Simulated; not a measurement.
Question: Species: Cm65+. Configuration: [Ar] 3d10 4s2 4p1. Method: Dirac Kohn-Sham, PBE, spin-unpolarised, spherical densities, point nucleus; open shells are shared between the two j in proportion to 2j + 1; computed with a radial shooting solver on a logarithmic mesh with Libxc functionals. Some entries of the table are withheld. Estimate them.

| orbital | occ. | eigenvalue (eV) | r(max) (bohr) | <r^2> (bohr^2) |
|---|---|---|---|---|
| 1s1/2 | 2 | (1) | 0.007484 | 0.0002308 |
| 2s1/2 | 2 | -28532.95 | 0.04533 | 0.003365 |
| 2p1/2 | 2 | -27703.36 | 0.03196 | 0.002297 |
| 2p3/2 | 4 | -22935.92 | 0.04141 | 0.003446 |
| 3s1/2 | 2 | -10147.31 | 0.1272 | 0.02111 |
| 3p1/2 | 2 | -9785.625 | 0.1174 | (2) |
| 3p3/2 | 4 | -8625.970 | 0.1353 | (3) |
| 3d3/2 | 4 | -8090.822 | 0.1034 | (4) |
| 3d5/2 | 6 | -7857.211 | 0.1081 | (5) |
| 4s1/2 | 2 | (6) | 0.2668 | 0.08094 |
| 4p1/2 | 0.333333 | -4857.349 | 0.2606 | 0.07822 |
| 4p3/2 | 0.666667 | -4448.042 | 0.2880 | 0.09366 |

Answer: 
(1) 1s1/2 eigenvalue (eV): -132830.7
(2) 3p1/2 <r^2> (bohr^2): 0.01882
(3) 3p3/2 <r^2> (bohr^2): 0.02428
(4) 3d3/2 <r^2> (bohr^2): 0.01795
(5) 3d5/2 <r^2> (bohr^2): 0.01936
(6) 4s1/2 eigenvalue (eV): -5016.663

Time and hardware: the run behind this took 0.07 s on one thread (processor not recorded).
